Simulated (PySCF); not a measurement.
## Correlation energy of Cm⁷⁶⁺ (curium, charge +76)

[Ar] 3d2, high-spin 3F determinant. Calculation: PySCF 2.14, in an uncontracted even-tempered set (16 s from 27 bohr⁻², ratio 2.5; 13 p from 35 bohr⁻², ratio 2.5; 7 d from 35 bohr⁻², ratio 2.5; 4 f from 120 bohr⁻², ratio 2.7; 3 g from 180 bohr⁻², ratio 2.7); scalar relativity by spin-free X2C-1e. Frozen: [Ne]; 10 electrons correlated; the 26 highest virtual orbitals of each spin left out.

```csv
level,correlation energy (mhartree)
CCSD,-510.55
(T),-0.78
CCSD(T),-511.33
```

Diagnostics: T1 = 0.00010, D1 = 0.0002, largest double amplitude 0.013.

Spin-orbit coupling is strong in this species (close to jj coupling), so the high-spin LS determinant is a model state, not a physical level.

Cost of the coupled-cluster step: 67 s of wall time on 2 threads of Neoverse-V1 (shared host), for 10 correlated electrons.

Iterations:

```
CC2 = 0
CCSD nocc = (np.int64(6), np.int64(4)), nmo = (114, 114)
frozen orbitals [[0, 1, 2, 3, 4, 119, 120, 121, 122, 123, 124, 125, 126, 127, 128, 129, 130, 131, 132, 133, 134, 135, 136, 137, 138, 139, 140, 141, 142, 143, 144], [0, 1, 2, 3, 4, 119, 120, 121, 122, 123, 124, 125, 126, 127, 128, 129, 130, 131, 132, 133, 134, 135, 136, 137, 138, 139, 140, 141, 142, 143, 144]]
max_cycle = 100
direct = 0
conv_tol = 1e-08
conv_tol_normt = 1e-06
diis_space = 8
diis_start_cycle = 0
Init t2, MP2 energy = -0.491698320150783
Init E_corr(UCCSD) = -0.491698320150783
cycle = 1  E_corr(UCCSD) = -0.508670348828283  dE = -0.0169720287  norm(t1,t2) = 0.00428369
cycle = 2  E_corr(UCCSD) = -0.510338651828103  dE = -0.001668303  norm(t1,t2) = 0.000505536
cycle = 3  E_corr(UCCSD) = -0.510549271717934  dE = -0.00021061989  norm(t1,t2) = 6.63099e-05
cycle = 4  E_corr(UCCSD) = -0.510547813316512  dE = 1.45840142e-06  norm(t1,t2) = 2.42887e-06
cycle = 5  E_corr(UCCSD) = -0.510547835333617  dE = -2.2017105e-08  norm(t1,t2) = 3.45527e-08
cycle = 6  E_corr(UCCSD) = -0.510547835253883  dE = 7.97335531e-11  norm(t1,t2) = 2.17769e-09
UCCSD converged
E(UCCSD) = -24289.60575543247  E_corr = -0.5105478352538833
UCCSD(T) correction = -0.000780645040984471
```

At this charge the one-electron X2C treatment keeps the bare 1/r₁₂, with no two-electron picture change or Breit term. The effect here is smaller than on the frozen 1s shell; and a scalar Hamiltonian misses the large spin-orbit splitting of the p shells, which matters for ns² → np² pairs.

Spin-orbit coupling is strong in this species, so the high-spin LS determinant is a model state.
